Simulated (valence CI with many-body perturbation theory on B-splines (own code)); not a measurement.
Which ion has this spectrum?

A relativistic CI+MBPT calculation for an atom or ion with 65 electrons gives these levels (cm⁻¹):

```
  J  Parity        E     g
3/2     odd        0  1.34
3/2    even  1261164  0.79
5/2    even  1596226  1.20
3/2     odd  1639833  1.46
5/2     odd  1673558  1.20
1/2     odd  1719939  0.66
5/2    even  2474680  1.47
1/2    even  2574580  2.04
3/2    even  2581796  1.19
```

The energies are calculated, and their last digits are not significant.

(1) Which is it?
A. Rg46+
B. Sg41+
C. Hs43+
D. Ds45+

Answers

(1) C. Hs43+, ground level (5s^2 5p1/2^2 5p3/2) J=3/2.

Timing: the run behind this took 2.3 min of wall time on one thread of Arm Neoverse V1. The host was shared with other jobs.
